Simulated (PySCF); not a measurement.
Computed shifts of a molecule CH7FOSi3, B3LYP/pcSseg-1 run with PySCF, GIAO, gas phase, atoms alike by connectivity averaged where their shifts nearly agree, in ppm (number of nuclei): ²⁹Si: 55.1 (1), -40.9 (2). ¹⁹F: -184.8 (1). ¹³C: -14.6 (1). ¹H: 4.87 (2), 4.53 (2), 2.46 (1), 0.58 (1), -0.04 (1). References: ¹⁷O against H2O (σ = 333.8 ppm); ²⁹Si against TMS (σ = 338.7 ppm); ¹⁹F against CFCl3 (σ = 161.7 ppm); ¹³C against TMS (σ = 181.3 ppm); ¹H against TMS (σ = 31.68 ppm), references at their B3LYP-D3(BJ)/def2-TZVP geometries, non-relativistic. Geometry: ωB97X-D3(BJ)/def2-SVP. The geometry has at least one imaginary mode, so it is a saddle point at that level. The values are those of a single conformer.

**Question.** Which structure fits?
A. F[Si@@H]1C[SiH2]O[SiH2]1
B. F[Si@H]1CO[SiH2][SiH2]1
C. O[Si]1(F)[SiH2]C[SiH2]1
D. O=C([SiH2]F)[SiH2][SiH3]

**Answer.** C, O[Si]1(F)[SiH2]C[SiH2]1
